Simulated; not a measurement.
`CC1(Cl)C[SiH2]1` → `[SiH3][C@H]1C[C@@H]1Cl`  (isomerisation)

Calculated with an electronic-structure code (gas phase, PBE0-D4/def2-TZVP geometries, no zero-point term in ΔE). CBS: MP2 limit from def2 TZ/QZ plus the TZ coupled-cluster correction, frozen cores. DFT in def2-TZVPP. B3LYP here is the variant with VWN-RPA as its local correlation; programs differ in this.

```json
{"level": "PBE-D4", "ΔE (kcal/mol)": "-1.2", "difference from CCSD(T)/CBS": "0.8"}
{"level": "r2SCAN-D4", "ΔE (kcal/mol)": "-1.8", "difference from CCSD(T)/CBS": "0.2"}
{"level": "PBE0-D4", "ΔE (kcal/mol)": "-2.6", "difference from CCSD(T)/CBS": "-0.6"}
{"level": "B3LYP-D4", "ΔE (kcal/mol)": "-2.6", "difference from CCSD(T)/CBS": "-0.6"}
{"level": "ωB97X-V", "ΔE (kcal/mol)": "-4.2", "difference from CCSD(T)/CBS": "-2.2"}
{"level": "ωB97M-V", "ΔE (kcal/mol)": "-2.7", "difference from CCSD(T)/CBS": "-0.7"}
{"level": "B2PLYP", "ΔE (kcal/mol)": "-3.0", "difference from CCSD(T)/CBS": "-1.0"}
{"level": "PBE", "ΔE (kcal/mol)": "-1.7", "difference from CCSD(T)/CBS": "0.3"}
{"level": "r2SCAN", "ΔE (kcal/mol)": "-1.8", "difference from CCSD(T)/CBS": "0.2"}
{"level": "PBE0", "ΔE (kcal/mol)": "-3.0", "difference from CCSD(T)/CBS": "-1.0"}
{"level": "B3LYP", "ΔE (kcal/mol)": "-3.4", "difference from CCSD(T)/CBS": "-1.4"}
{"level": "HF/def2-TZVPP", "ΔE (kcal/mol)": "-8.4", "difference from CCSD(T)/CBS": "-6.4"}
{"level": "MP2/def2-TZVPP", "ΔE (kcal/mol)": "-2.8", "difference from CCSD(T)/CBS": "-0.8"}
{"level": "SCS-MP2/def2-TZVPP", "ΔE (kcal/mol)": "-4.0", "difference from CCSD(T)/CBS": "-2.0"}
{"level": "CCSD/def2-TZVPP", "ΔE (kcal/mol)": "-3.9", "difference from CCSD(T)/CBS": "-1.9"}
{"level": "CCSD(T)/def2-TZVPP", "ΔE (kcal/mol)": "-3.0", "difference from CCSD(T)/CBS": "-1.0"}
{"level": "HF/def2-QZVPP", "ΔE (kcal/mol)": "-8.3", "difference from CCSD(T)/CBS": "-6.3"}
{"level": "MP2/def2-QZVPP", "ΔE (kcal/mol)": "-2.2", "difference from CCSD(T)/CBS": "-0.2"}
{"level": "SCS-MP2/def2-QZVPP", "ΔE (kcal/mol)": "-3.4", "difference from CCSD(T)/CBS": "-1.4"}
{"level": "HF/CBS(def2)", "ΔE (kcal/mol)": "-8.3", "difference from CCSD(T)/CBS": "-6.3"}
{"level": "MP2/CBS(def2)", "ΔE (kcal/mol)": "-1.8", "difference from CCSD(T)/CBS": "0.2"}
{"level": "CCSD/CBS(def2)", "ΔE (kcal/mol)": "-3.0", "difference from CCSD(T)/CBS": "-1.0"}
{"level": "CCSD(T)/CBS", "ΔE (kcal/mol)": "-2.0", "difference from CCSD(T)/CBS": "0"}
```

Largest T1 diagnostic among the species: 0.011.

The D4 term adds +0.8 kcal/mol with B3LYP and +0.4 kcal/mol with PBE0; it sums over pairs of atoms, weighted by their polarisabilities, and B3LYP, whose exchange is more repulsive, gets the larger term. In def2-TZVPP, CCSD(T) changes the Hartree–Fock value by +5.4 kcal/mol (the triples alone add +0.9 kcal/mol) and MP2 changes it by +5.6 kcal/mol.

CCSD(T)/CBS has its own doubt, a few kJ/mol and more with outer-core shells, so smaller differences from it don't rank the levels.

Wall times of runs on species here (12 atoms): PBE-D4/def2-TZVPP single point (2 runs), 2.1 to 2.5 s each; r2SCAN-D4/def2-TZVPP single point (2 runs), 3.5 to 3.9 s each; B3LYP-D4/def2-TZVPP single point (2 runs), 4.1 to 6.5 s each; wB97M-V/def2-TZVPP single point (2 runs), 8 to 11 s each; PBE0-D4/def2-TZVP relaxation (2 runs), 16 to 28 s each; CCSD(T)/def2-TZVPP single point (2 runs), 1.7 to 2.1 min each. They ran on 4 threads of Intel Xeon Platinum 8488C. The hosts were shared, and the program was a development build.
